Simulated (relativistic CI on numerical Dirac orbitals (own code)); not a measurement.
## Es26+: sensitivity of the levels to the model

Base calculation: Dirac-Coulomb-Breit CI, orbitals from a KLI potential per configuration, model QED (radiative potential, 1s self-energy scaled to tabulated hydrogen-like ionisation energies), unscaled Slater integrals.

Configurations in the expansion (outside the closed core [Kr] 4d10 4f14): 5s2 5p6 5d5, 5s2 5p6 5d4 5f, 5s2 5p5 5d6, 5s2 5p6 5d4 6p, 5s2 5p6 5d3 5f 6s, 5s2 5p6 5d3 6s 6p, 5s2 5p6 5d3 6s2, 5s2 5p6 5d2 5f 6s2, 5s2 5p6 5d2 6s2 6p, 5p6 5d7, 5p5 5d8. Double excitations out of closed p, d and f shells are left out; levels of such configurations are missing from the list, as are those of other unlisted configurations, and high levels can miss mixing partners.

The lowest level and the first level of each name with at least 55 % of one term (blank where a level has no safe partner in the second run):

```
               Level  Base (cm⁻¹)  Shift (cm⁻¹)
  5s2 5p6 5d5 4P_5/2            0             0
  5s2 5p6 5d5 2D_3/2       202311         -5648
  5s2 5p6 5d5 4G_9/2       267863           +78
  5s2 5p6 5d5 4D_1/2       274662          -309
 5s2 5p6 5d5 2I_13/2       277906          -815
  5s2 5p6 5d5 2G_7/2       300962         -3081
  5s2 5p6 5d5 4F_5/2       302329         -3162
  5s2 5p6 5d5 2P_3/2       369065         -9977
5s2 5p5 5d6 4H°_13/2      1222912         +8888
5s2 5p5 5d6 4I°_15/2      1250021         +6025
```

At this charge energies of transitions that change n are usually good to better than 1 %, and those within a shell (Δn = 0) to a few per cent. Terms inside the open d or f shell come out 10 to 20 % too wide with unscaled integrals.

Task: One thing was changed in a second run, which moved the levels as shown. Which?
A. configuration mixing switched off
B. Breit term removed
C. QED terms removed
D. valence Slater integrals scaled by 0.9

Result: D. Valence Slater integrals scaled by 0.9. Scaling acts on the splittings between terms and on the mixing, and leaves the fine structure of pure LS terms nearly alone; in jj coupling it moves the levels of one term differently.

LS names give the leading component of a level, which can be under half, so a name can repeat, a term be missing and a line seem to break the LS rules.

Time and hardware: two timed runs behind this took 1.4 s of wall time each, on one thread of Arm Neoverse V2. The hosts were shared, so the times are rough.
